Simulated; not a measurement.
Input (B3LYP-D3(BJ)/def2-TZVP):

Input:
```yaml
crystal:
  periodic: [false, false, false]
  atoms:
    - {symbol: C, position_ang: [-1.39253516, 0.37820141, 0.24817759]}
    - {symbol: C, position_ang: [-0.98771404, -1.04579073, -0.19211421]}
    - {symbol: C, position_ang: [0.49651470, -0.98607877, -0.52439299]}
    - {symbol: C, position_ang: [1.07294728, 0.28161795, 0.31919231]}
    - {symbol: C, position_ang: [-0.13114824, 1.23378695, 0.15295772]}
    - {symbol: N, position_ang: [2.24495899, 0.86617303, -0.08191158]}
    - {symbol: H, position_ang: [-1.75932234, 0.36115241, 1.27911988]}
    - {symbol: H, position_ang: [-2.19995862, 0.77512085, -0.37677034]}
    - {symbol: H, position_ang: [-1.16616235, -1.75296352, 0.62434988]}
    - {symbol: H, position_ang: [-1.59169848, -1.37989354, -1.04529626]}
    - {symbol: H, position_ang: [0.65714138, -0.76829556, -1.58206846]}
    - {symbol: H, position_ang: [1.02033816, -1.91241204, -0.27790215]}
    - {symbol: H, position_ang: [1.02098091, -0.11849744, 1.40735990]}
    - {symbol: H, position_ang: [-0.11529910, 2.02896163, 0.90043816]}
    - {symbol: H, position_ang: [-0.04098012, 1.69442260, -0.83185482]}
    - {symbol: H, position_ang: [3.02972278, 0.24352060, 0.17512434]}
basis:
  gaussian:
    orbitals: def2-TZVP
hamiltonian:
  xc: b3lyp
  dispersion: d3bj
total_charge: -1
relax: {f_tol: 0.002, max_steps: 150}
```

End of the output:

```
the calculation of the forces begins
reference -6839.62849992 eV, -251.3517113052 hartree; 24, 24 occupied and 222, 222 virtual orbitals, 1495 factors
relax step  16: F+E_penalty+E_count = -6840.23913695 eV  Δ(F+E_penalty+E_count) = -4.724e-7 eV  max|allowed force component| = 4.128e-4 eV/Å  Δτ_max = 0.0005 Å  (34 SCF iters, accepted)
integrals: 0.18 GiB planned
1495 factors; their error is unknown
0.37 GiB of the device are held for the grids
1.45 GiB of device memory are held for the factors and their scratch space
mean field: 1.48 GiB planned
mean field evaluation 128: about -6839.6273 eV, gradient 7.6e-1 eV
mean field -6839.62819064 eV, -251.3516999394 hartree, gradient 1.7e-5 eV, S^2 0.000000; 1 other end points of the search recorded, 0 dependent functions left out
the calculation of the forces begins
reference -6839.62849992 eV, -251.3517113052 hartree; 24, 24 occupied and 222, 222 virtual orbitals, 1495 factors
Total energy: -6840.23944623 eV, -251.3741631680 hartree
Atom 0 at    -1.425132     0.394663     0.152097 Å, force     0.000309    -0.000055     0.000073 eV/Å
Atom 1 at    -0.975049    -1.072115    -0.102503 Å, force    -0.000189    -0.000120     0.000199 eV/Å
Atom 2 at     0.485798    -0.947267    -0.542636 Å, force     0.000088     0.000104     0.000046 eV/Å
Atom 3 at     1.065975     0.241275     0.304239 Å, force     0.000262     0.000122    -0.000413 eV/Å
Atom 4 at    -0.125814     1.226836     0.242043 Å, force    -0.000029    -0.000021    -0.000078 eV/Å
Atom 5 at     2.267339     0.856548    -0.096630 Å, force    -0.000204     0.000105    -0.000105 eV/Å
Atom 6 at    -2.027618     0.464146     1.063241 Å, force    -0.000236     0.000044    -0.000034 eV/Å
Atom 7 at    -2.063633     0.744599    -0.665877 Å, force    -0.000098     0.000131     0.000037 eV/Å
Atom 8 at    -1.033701    -1.642532     0.830214 Å, force    -0.000019    -0.000180    -0.000012 eV/Å
Atom 9 at    -1.620217    -1.583716    -0.825043 Å, force     0.000063    -0.000047     0.000041 eV/Å
Atom 10 at     0.565055    -0.653185    -1.596143 Å, force     0.000127     0.000052    -0.000019 eV/Å
Atom 11 at     1.064015    -1.866781    -0.404716 Å, force     0.000017    -0.000042     0.000007 eV/Å
Atom 12 at     1.047584    -0.178016     1.360517 Å, force    -0.000117    -0.000195     0.000152 eV/Å
Atom 13 at    -0.117431     1.913169     1.091787 Å, force     0.000020     0.000068     0.000005 eV/Å
Atom 14 at     0.028983     1.824426    -0.662149 Å, force     0.000076     0.000162    -0.000003 eV/Å
Atom 15 at     3.021632     0.176976     0.045969 Å, force    -0.000070    -0.000127     0.000103 eV/Å
Dipole moment:    -1.242368    -0.612065     0.110000 e Å
```

It need not be the lowest isomer of its formula. Whether it binds its extra electron was not tested at this geometry.
